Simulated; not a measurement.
The gradient vanishes at this geometry of [B7]+.

```xyz
7

B      0.0000     0.0000     0.0000
B      1.6438     0.0000     0.0000
B      0.8219     1.4235     0.0000
B     -0.8219     1.4235     0.0000
B     -1.6438     0.0000     0.0000
B     -0.8219    -1.4235     0.0000
B      0.8219    -1.4235     0.0000
```
Charge +1, spin multiplicity 1.

### Question
A frequency calculation with PBE0-D3(BJ)/def2-TZVP, restricted follows. What does it show?

### Answer
First-order saddle, 467i cm⁻¹. Vibrational wavenumbers (cm⁻¹): 467i, 363, 363, 547, 687, 688, 755, 755, 767, 894, 1090, 1090, 1133, 1252, 1252. The lowest imaginary mode moves mainly B1. Stepping along it and relaxing lowers the energy by 86.3 kJ/mol: the network is kept, and the end is three-dimensional, 12 bonds (6 B with 3 neighbours, 1 B with 6 neighbours) (that point against this one: ring B–B 1.58 against 1.64 Å, while the six bonds to B1 lengthen; sorted bond angles differing by up to 50°), and the point group is then C6v (minimum). The finite-difference Hessian keeps the D3 coordination weights fixed. The multiplicity was held at 1; other spin states were not compared, and one may lie lower.
